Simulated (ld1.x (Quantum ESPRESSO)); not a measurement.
**Plane-wave convergence, TM potential for polonium (Po)**

| Quantity | Value |
| --- | --- |
| Element | Po (Z = 84) |
| Generator | ld1.x (Quantum ESPRESSO) 7.5 |
| Type | norm-conserving Troullier–Martins (Kleinman–Bylander form) |
| Functional | Wu–Cohen |
| Relativity | scalar-relativistic |
| Frozen core | [Xe] 4f14 5d10 |
| Valence charge | 6 |
| Reference configuration | 6s2 6p4 |
| Partial waves | 6p (bound): rc 2.55 bohr; 6s (bound): rc 1.80 bohr |
| Local potential | the s channel |
| Core correction | none |

The pseudo-atom Hamiltonian at the reference potential is diagonalised in spherical Bessel functions j_l(qr) that vanish at 20 bohr, with q² up to the cutoff. All-electron valence levels (Ry): 6p -0.4152, 6s -1.2472.

Question: How do the lowest levels (Ry) of each channel move with the cutoff, and are there ghosts?

Answer:

```csv
cutoff (Ry),p #1,s #1,d #1,d #2,f #1,f #2,Σ f·Δε (mRy)
8,-0.4024,-1.1864,0.0318,0.0917,0.1116,0.2335,172.9
10,-0.4092,-1.2189,0.0318,0.0916,0.1116,0.2335,81.0
15,-0.4145,-1.2309,0.0307,0.0909,0.1116,0.2335,35.3
18,-0.4145,-1.2326,0.0294,0.0900,0.1116,0.2335,32.0
21,-0.4147,-1.2363,0.0287,0.0896,0.1116,0.2335,24.1
30,-0.4152,-1.2450,0.0281,0.0892,0.1116,0.2335,4.6
35,-0.4152,-1.2465,0.0281,0.0892,0.1116,0.2335,1.6
40,-0.4152,-1.2466,0.0281,0.0892,0.1116,0.2335,1.3
45,-0.4152,-1.2466,0.0280,0.0892,0.1116,0.2335,1.2
55,-0.4152,-1.2470,0.0280,0.0891,0.1116,0.2335,0.4
60,-0.4152,-1.2471,0.0280,0.0891,0.1116,0.2335,0.2
400,-0.4152,-1.2472,0.0280,0.0891,0.1116,0.2335,0.0
```

Result: no extra level below or beside the all-electron valence levels (p, s, d, f tested); 10 mRy is reached at 30 Ry and 1 mRy at 50 Ry.

Cost: the calculation behind this took 1.7 s (wall time) on one thread (processor not recorded).
